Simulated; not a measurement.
Calculation: the program with B3LYP-D3(BJ)/def2-SVP. All species are isolated molecules in the gas phase. B3LYP has the VWN-RPA correlation part, as in Gaussian.  In the def2 sets, heavy atoms carry core potentials.

Reference species: adamantane-like cage (HSn)3(methylSn)O6 (neutral, multiplicity 1).

LUMO: -1.98 eV
HOMO: -7.70 eV
HOMO–LUMO gap: 5.72 eV
dipole moment: 1.48 D

Changed species: adamantane-like cage (HSn)3(2,2,2-trifluoroethylSn)O6 (Y = 2,2,2-trifluoroethyl; the reference has Y = methyl).

### Question
Predict the effect on the LUMO, HOMO, HOMO–LUMO gap and dipole moment.

### Answer
the LUMO drops by 0.25 eV, to -2.23 eV; the HOMO decreases by 0.23 eV, to -7.93 eV; the HOMO–LUMO gap is nearly the same; the dipole moment rises by 0.24 D, to 1.72 D.
